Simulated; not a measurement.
The numbers below are computed, except where a source is named.
Charge is removed step by step from the 6d (averaged over the sub-levels emptied) level of neutral livermorium, starting from [Rn] 5f14 6d10 7s2 7p4. Level of theory: Dirac Kohn-Sham, BLYP, spin-unpolarised, spherical densities, finite nucleus; open shells are shared between the two j in proportion to 2j + 1; Fermi nuclear charge, rms radius 6.12 fm (estimated from 0.836 A^(1/3) + 0.57 fm) (a radial shooting solver on a logarithmic mesh with Libxc functionals).

| removed (e) | E - E(0) (eV) | eigenvalue (eV) | E minus straight line (eV) |
|---|---|---|---|
| 0 | 0.000 | -25.528 | 0.000 |
| 0.125 | 3.274 | -26.858 | -0.613 |
| 0.25 | 6.716 | -28.220 | -1.058 |
| 0.375 | 10.330 | -29.611 | -1.331 |
| 0.5 | 14.120 | -31.029 | -1.428 |
| 0.625 | 18.088 | -32.471 | -1.346 |
| 0.75 | 22.238 | -33.936 | -1.083 |
| 0.875 | 26.573 | -35.423 | -0.635 |
| 1 | 31.095 | -36.931 | 0.000 |

Removing the whole electron costs 31.095 eV by Delta-SCF, against 25.528 eV from minus the eigenvalue at the starting occupation. Slater's transition state (half an electron removed) gives 31.029 eV. Integrating minus the eigenvalue over the occupation (Janak's theorem) gives 31.095 eV. The mean slope of the eigenvalue, de/dn, is 11.4 eV per electron.

Cost: 9 timed runs behind this needed 0.19 to 0.21 s of wall time each (median 0.2 s), on one thread (processor not recorded).
